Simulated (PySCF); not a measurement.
H3OSi, charge +1. Atoms are numbered in the order given.

```xyz
5

O      0.1064     1.0282     0.0000
Si    -0.0146    -0.5360     0.0000
H     -0.5933     1.6978     0.0000
H     -1.3294    -1.1938     0.0000
H      1.2767    -1.2257     0.0000
```
Charge +1, spin multiplicity 1.

Geometry optimised at r2SCAN-D4/def2-TZVP. The isomer is the one that the SMILES or the coordinates give; other isomers of the formula were not compared.

Level of theory: PBE/def2-TZVPD run with PySCF.

Mulliken values depend strongly on the basis, most of all with diffuse functions as here. Atomic charges (e):

```
atom  meta-Löwdin  Mulliken    IAO
----  -----------  --------  -----
O1          -0.59     -0.21  -0.65
Si2          1.15      0.55   1.26
H3           0.42      0.38   0.44
H4           0.00      0.13  -0.03
H5           0.02      0.15  -0.01
```
